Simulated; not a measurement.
Reactions of `O=C[Te][SiH3]`.

Computed with an electronic-structure code on PBE0-D4/def2-TZVP structures; ΔE is electronic, products minus reactants. CCSD(T)/CBS is the MP2 limit (def2-TZVPP, def2-QZVPP) plus CCSD(T) − MP2 in def2-TZVPP, frozen cores. This one scheme is used for every species. DFT in def2-TZVPP. def2 core potentials past Kr. For Ge, Te outer-core shells are correlated without core-valence functions, which leaves a few kJ/mol of doubt a bond. Scalar relativity is left out up to krypton. One conformer a species, not always the lowest.

```
                                                            reaction  MP2/CBS(def2) (kJ/mol)  ωB97X-V (kJ/mol)  B2PLYP (kJ/mol)  r2SCAN-D4 (kJ/mol)
  `O=C[Te][SiH3]` + `OC(F)[SiH3]` → `O=COC(F)[SiH3]` + `[SiH3][TeH]`                     -23               -44              -31                 -27
`O=C[Te][SiH3]` + `S[CH2][GeH3]` → `[SiH3]S[CH2][GeH3]` + `O=C[TeH]`                       8                 1                3                   3
                        `O=C[Te][SiH3]` + H₂ → `[SiH3][TeH]` + `C=O`                      -9               -28              -19                   0
                   `O=C[Te][SiH3]` + `CCl` → `[SiH3][Te]CCl` + `C=O`                      44                46               55                  68
           `O=C[Te][SiH3]` + `C[SiH3]` → `C[SiH2][Te][SiH3]` + `C=O`                     -77               -71              -58                 -52
  `O=C[Te][SiH3]` + `N[SiH](N)Cl` → `N[SiH](Cl)N[SiH3]` + `O=C[TeH]`                      12                 3                5                  10
                      `O=C[Te][SiH3]` + NH₃ → `NC=O` + `[SiH3][TeH]`                     -34               -57              -45                 -42
               `O=C[Te][SiH3]` + `CC=O` → `CC(=O)[Te][SiH3]` + `C=O`                      -1                 4                8                   9
                            `O=C[Te][SiH3]` + H₂ → `O=C[TeH]` + SiH₄                      54                32               31                  42
                `O=C[Te][SiH3]` + `CSBO` → `CSBO[SiH3]` + `O=C[TeH]`                     -23               -31              -33                 -26
```

**Question.** Give the CCSD(T)/CBS values in the same order. (Estimate.)

**Answer.** The calculation gave: -28, 5, -19, 45, -71, 8, -37, 2, 41, -28 kJ/mol.

Largest T1 diagnostic: 0.016, for `O=C[TeH]`.

Wall-clock times of runs on species here (2 to 12 atoms): PBE0-D4/def2-TZVPP single point (22 runs), 0.05 to 5.5 s each on 2 to 4 threads; r2SCAN-D4/def2-TZVPP single point (22 runs), 0.2 to 7.5 s each on 2 to 4 threads; CCSD(T)/def2-QZVPP single point (5 runs), 0.15 to 28 s each on 2 threads; PBE0-D4/def2-TZVP relaxation (22 runs), 0.15 to 90 s each on 2 to 4 threads; PBE0-D4/def2-TZVP vibrational analysis (18 runs), 0.15 s to 3.5 min each on 2 to 4 threads; CCSD(T)/def2-TZVPP single point (22 runs), 0.1 s to 5.8 min each on 2 to 4 threads. They ran on various AMD EPYC and Arm Neoverse processors (where recorded). Some hosts were shared with other jobs. The program was a development build.
